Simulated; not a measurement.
Reactions of `C[SiH2]C=N`.

Isolated molecules relaxed with PBE0-D4/def2-TZVP; ΔE leaves out vibrations. CCSD(T)/CBS is the MP2 limit (def2-TZVPP, def2-QZVPP) plus CCSD(T) − MP2 in def2-TZVPP, frozen cores. This one scheme is used for every species. Functionals use def2-TZVPP. Elements past krypton have def2 core potentials. For Br, Se, Te outer-core shells are correlated without core-valence functions, which leaves a few kJ/mol of doubt a bond. Scalar relativity is left out up to krypton. Each species was taken in one conformer, which may not be the lowest. Close contacts that the SMILES don't draw, and that count in the energies: Si···N 2.31 Å in `C1NC[SiH2]1`.

```json
{"reaction": "`C[SiH2]C=N` → `C1NC[SiH2]1`", "ωB97M-V (kJ/mol)": "57", "PBE0-D4 (kJ/mol)": "47", "B2PLYP (kJ/mol)": "69"}
{"reaction": "`C[SiH2]C=N` → `C=N[SiH2]C`", "ωB97M-V (kJ/mol)": "-50", "PBE0-D4 (kJ/mol)": "-47", "B2PLYP (kJ/mol)": "-53"}
{"reaction": "`C[SiH2]C=N` + H–F → `N=C[SiH2]F` + CH₄", "ωB97M-V (kJ/mol)": "-139", "PBE0-D4 (kJ/mol)": "-129", "B2PLYP (kJ/mol)": "-146"}
{"reaction": "`C[SiH2]C=N` + `OC(F)F` → `C[SiH2]OC(F)F` + `C=N`", "ωB97M-V (kJ/mol)": "-97", "PBE0-D4 (kJ/mol)": "-87", "B2PLYP (kJ/mol)": "-98"}
{"reaction": "`C[SiH2]C=N` + `BN[SiH3]` → `BN([SiH3])[SiH2]C` + `C=N`", "ωB97M-V (kJ/mol)": "-58", "PBE0-D4 (kJ/mol)": "-53", "B2PLYP (kJ/mol)": "-54"}
{"reaction": "`C[SiH2]C=N` + `C[SiH](S)Cl` → `C[SiH2]S[SiH](C)Cl` + `C=N`", "ωB97M-V (kJ/mol)": "-82", "PBE0-D4 (kJ/mol)": "-84", "B2PLYP (kJ/mol)": "-76"}
{"reaction": "`C[SiH2]C=N` + H₂Se → `N=C[SiH2][SeH]` + CH₄", "ωB97M-V (kJ/mol)": "-67", "PBE0-D4 (kJ/mol)": "-72", "B2PLYP (kJ/mol)": "-70"}
{"reaction": "`C[SiH2]C=N` + H₂Te → `C[SiH2][TeH]` + `C=N`", "ωB97M-V (kJ/mol)": "-70", "PBE0-D4 (kJ/mol)": "-76", "B2PLYP (kJ/mol)": "-72"}
{"reaction": "`C[SiH2]C=N` + HBr → `C[SiH2]Br` + `C=N`", "ωB97M-V (kJ/mol)": "-110", "PBE0-D4 (kJ/mol)": "-109", "B2PLYP (kJ/mol)": "-111"}
{"reaction": "`C[SiH2]C=N` → `CC=N` + `[SiH2]`", "ωB97M-V (kJ/mol)": "239", "PBE0-D4 (kJ/mol)": "252", "B2PLYP (kJ/mol)": "237"}
```

**Question.** Give the CCSD(T)/CBS values in the same order. (An estimate is asked.)

**Answer.** The program gave: 63, -50, -135, -97, -60, -84, -72, -77, -112, 244 kJ/mol.

Largest T1 diagnostic: 0.014, for `[SiH2]`.

Wall times of runs on species here (2 to 15 atoms): PBE0-D4/def2-TZVPP single point (21 runs), 0.15 to 7.5 s each on 2 to 4 threads, plus one NVIDIA H100 GPU for 2 of the runs; wB97M-V/def2-TZVPP single point (21 runs), 0.55 to 16 s each on 2 to 4 threads, plus one NVIDIA H100 GPU for 2 of the runs; CCSD(T)/def2-TZVPP single point (21 runs), 0.25 s to 7.7 min each on 2 to 4 threads, plus one NVIDIA H100 GPU for 2 of the runs; PBE0-D4/def2-TZVP vibrational analysis (18 runs), 0.9 s to 3.2 min each on 2 to 4 threads, plus one NVIDIA H100 GPU for one of the runs. They ran on various AMD EPYC and Arm Neoverse processors (where recorded). Some hosts and some GPUs were shared, and the program was a development build.
